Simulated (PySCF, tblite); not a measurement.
Isomers of C6H15O2P. Method: GFN2-xTB as coded in tblite; computed harmonic values from a numerical Hessian at the method's own geometry, unscaled. This tight-binding method is rough: wavenumbers can miss measured ones by several per cent, in bad cases by 10 to 20. Modes of hydrogen on phosphorus can be 10 to 20 % off. One conformer each.

Electronic energies: PBE0/pcSseg-1 single points on the GFN2-xTB geometries (PySCF, gas phase).

| SMILES | electronic energy, lowest = 0 (kJ/mol) |
| --- | --- |
| COC[P@](C)(=O)C(C)C | 152.1 |
| CC[P@](=O)(O)C(C)(C)C | 0.0 |
| CCCC[P@@](=O)(O)CC | 1.8 |
| CCP(=O)(CC)COC | 148.8 |
| CC(C)[P@H](=O)CCCO | 149.1 |
| CC[P@](C)(=O)CCOC | 130.5 |
| CCC[P@@H](=O)CCCO | 144.2 |

Question: How do GFN2-xTB zero-point energies change the relative energies?

Answer: 
```
               SMILES  ZPE (kJ/mol)  of it from modes above 1550 cm⁻¹  electronic (kJ/mol)  with ZPE, lowest = 0 (kJ/mol)  lowest mode (cm⁻¹)  rings
CC[P@](=O)(O)C(C)(C)C         534.7                             274.1                  0.0                            0.0                  47      0
   CCCC[P@@](=O)(O)CC         536.9                             272.6                  1.8                            3.9                  43      0
    CC[P@](C)(=O)CCOC         531.7                             267.1                130.5                          127.5                  30      0
    CCC[P@@H](=O)CCCO         535.0                             266.0                144.2                          144.5                  49      0
       CCP(=O)(CC)COC         531.9                             266.5                148.8                          146.0                  39      0
   CC(C)[P@H](=O)CCCO         535.4                             266.7                149.1                          149.8                  53      0
  COC[P@](C)(=O)C(C)C         531.6                             268.2                152.1                          149.0                  43      0
```

The zero-point energies span 5.3 kJ/mol, from `COC[P@](C)(=O)C(C)C` to `CCCC[P@@](=O)(O)CC`. The lowest isomer stays, but the order above it changes.

Question: And how do the electronic energies of GFN2-xTB itself compare?

Answer: `CC[P@](=O)(O)C(C)(C)C` 0.0; `CCCC[P@@](=O)(O)CC` 19.6; `CC[P@](C)(=O)CCOC` 145.9; `CCC[P@@H](=O)CCCO` 144.6; `CCP(=O)(CC)COC` 158.9; `CC(C)[P@H](=O)CCCO` 125.5; `COC[P@](C)(=O)C(C)C` 148.8 kJ/mol, lowest = 0. Against the energies above, taken from the same isomer `CC[P@](=O)(O)C(C)(C)C`, the largest difference is 23.6 kJ/mol.

Question: What do entropy and thermal enthalpy add at 298.15 K and 1 bar (rigid rotor, harmonic oscillator, one conformer each)?

Answer: 
```csv
SMILES,point group,symmetry number,S (J/(mol K)),H − H(0) (kJ/mol),ZPE + H − H(0) − TS (kJ/mol)
CC[P@](=O)(O)C(C)(C)C,C1,1,458.4,36.53,434.6
CCCC[P@@](=O)(O)CC,C1,1,470.0,36.14,432.9
CC[P@](C)(=O)CCOC,C1,1,469.5,36.28,428.0
CCC[P@@H](=O)CCCO,C1,1,454.6,34.23,433.7
CCP(=O)(CC)COC,C1,1,472.5,36.72,427.7
CC(C)[P@H](=O)CCCO,C1,1,445.5,34.04,436.6
COC[P@](C)(=O)C(C)C,C1,1,464.8,36.56,429.6
```

Wall-clock times with 24 atoms in the input, where recorded: PBE0/pcSseg-1 NMR shielding in PySCF (7 runs), 51 s to 2.8 min each. They ran on one thread of Arm Neoverse V1 (where recorded). The times give a sense of scale. Some hosts were shared with other jobs.
